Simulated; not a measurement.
Geometry optimisation, DFT PBE, scalar-relativistic, plane waves, PAW.

The input (input.yaml):

```yaml
accuracy: low
crystal:
  lattice:
    - [8.78762, 0.0, 0.0]
    - [0.0, 8.78762, 0.0]
    - [0.0, 0.0, 8.78762]
  atoms:
    - { symbol: C, position: [0.207231, 0.806665, 0.0225248] }
    - { symbol: C, position: [0.1866432, 0.6950778, 0.1440085] }
    - { symbol: "N", position: [0.1700364, 0.605068, 0.2420012] }
    - { symbol: H, position: [0.3189833, 0.8600591, 0.0320461] }
    - { symbol: H, position: [0.1986194, 0.7512383, -0.0883079] }
    - { symbol: H, position: [0.1199642, 0.8947344, 0.0301689] }
    - { symbol: C, position: [0.4204031, 0.9851581, 0.287417] }
    - { symbol: C, position: [0.568221, 0.919158, 0.2496318] }
    - { symbol: "N", position: [0.6874556, 0.8659202, 0.219153] }
    - { symbol: H, position: [0.3466597, 0.8987924, 0.3377463] }
    - { symbol: H, position: [0.4345951, 1.0780262, 0.3686835] }
    - { symbol: H, position: [0.3659829, 1.0295434, 0.1849546] }
    - { symbol: C, position: [0.8506153, 0.2080825, 0.8636308] }
    - { symbol: C, position: [0.8410304, 0.0475112, 0.9055691] }
    - { symbol: "N", position: [0.833299, -0.0820109, 0.9393979] }
    - { symbol: H, position: [0.9102291, 0.220476, 0.7553592] }
    - { symbol: H, position: [0.7366395, 0.25617, 0.8523493] }
    - { symbol: H, position: [0.9123673, 0.2714066, 0.9508484] }
    - { symbol: C, position: [0.8258213, 0.4009712, 0.5135555] }
    - { symbol: C, position: [0.7293831, 0.4908036, 0.6148652] }
    - { symbol: "N", position: [0.651593, 0.5632654, 0.6965849] }
    - { symbol: H, position: [0.8683891, 0.4720159, 0.420977] }
    - { symbol: H, position: [0.9225388, 0.3548628, 0.5764037] }
    - { symbol: H, position: [0.7608925, 0.3067716, 0.4651732] }
    - { symbol: C, position: [0.1467427, 0.4657455, 0.6454961] }
    - { symbol: C, position: [0.1515229, 0.3197089, 0.7247697] }
    - { symbol: "N", position: [0.1553788, 0.201911, 0.7887143] }
    - { symbol: H, position: [0.2459332, 0.5340917, 0.6758308] }
    - { symbol: H, position: [0.1466094, 0.4476624, 0.5226013] }
    - { symbol: H, position: [0.0439997, 0.5280807, 0.6769342] }
    - { symbol: C, position: [0.7807577, 0.931953, 0.5672567] }
    - { symbol: C, position: [0.6706367, 0.9973033, 0.6732594] }
    - { symbol: "N", position: [0.5818096, 1.0500169, 0.7587645] }
    - { symbol: H, position: [0.781005, 0.9961688, 0.460925] }
    - { symbol: H, position: [0.8947506, 0.935517, 0.6164815] }
    - { symbol: H, position: [0.7514239, 0.8137864, 0.5426328] }
basis:
  ecutwfc: 420.0
kpoints:
  mp_grid: { grid: [1, 1, 1] }
hamiltonian:
  xc: pbe
scf:
  occupations: { method: fermi_dirac, width: 0.05 }
  lower_state_search: "off"
relax:
  f_tol: 0.3
  max_steps: 15
  adjacent_minimum: "off"
```

Launched with:

```bash
$ dft run input.yaml --threads 1 --pin off --max-ram 3072MiB --backend cpu --events-out ev --progress --plain --runs-dir out
```

Question: Where does it end, and by what steps?

Answer: It did not converge within its limit. Limits of this set-up: coarse k mesh, low accuracy level. After 14 steps the energy has fallen by 1.937 eV; N15 moved furthest, 2.20 Å.

```csv
step,energy less start (eV),largest force component (eV/Å),accepted
0,0.0000,1.670,yes
1,-0.6128,0.485,yes
2,-1.0115,0.553,yes
3,-1.2312,0.838,yes
4,-1.4013,0.502,yes
5,-1.5127,0.688,yes
6,-1.5979,0.769,yes
7,-1.6856,0.589,yes
8,-1.7655,0.453,yes
9,-1.8208,0.472,yes
10,-1.8581,0.414,yes
11,-1.8856,0.351,yes
12,-1.9053,0.412,yes
13,-1.9202,0.557,yes
14,-1.9370,0.516,yes
```

```xyz
36
Lattice="8.7876 0.0000 0.0000 0.0000 8.7876 0.0000 0.0000 0.0000 8.7876" Properties=species:S:1:pos:R:3
C 2.061 6.200 0.171
C 1.425 5.311 1.124
N 0.908 4.606 1.892
H 3.102 6.386 0.475
H 2.064 5.738 -0.827
H 1.511 7.156 0.137
C 2.894 8.981 3.150
C 3.821 7.915 2.815
N 4.560 7.056 2.550
H 1.885 8.576 3.305
H 3.230 9.480 4.069
H 2.842 9.714 2.334
C 7.488 2.223 8.441
C 8.281 1.129 8.980
N 8.928 0.257 9.402
H 7.888 2.518 7.459
H 6.441 1.910 8.302
H 7.531 3.090 9.119
C 6.739 3.666 3.711
C 6.270 4.295 4.937
N 5.908 4.811 5.921
H 7.322 4.386 3.117
H 7.388 2.803 3.954
H 5.875 3.310 3.117
C 2.264 4.146 5.105
C 1.416 2.994 5.358
N 0.714 2.081 5.543
H 3.300 3.952 5.421
H 2.239 4.385 4.032
H 1.881 5.018 5.656
C 7.143 8.052 5.188
C 6.092 9.034 5.380
N 5.248 9.821 5.534
H 7.210 7.791 4.118
H 8.107 8.473 5.525
H 6.904 7.135 5.757
```

Run time: 56 s on 1 thread of Intel(R) Xeon(R) Platinum 8375C CPU @ 2.90GHz (Ice Lake), with other jobs on the host, peak memory 0.6 GiB.
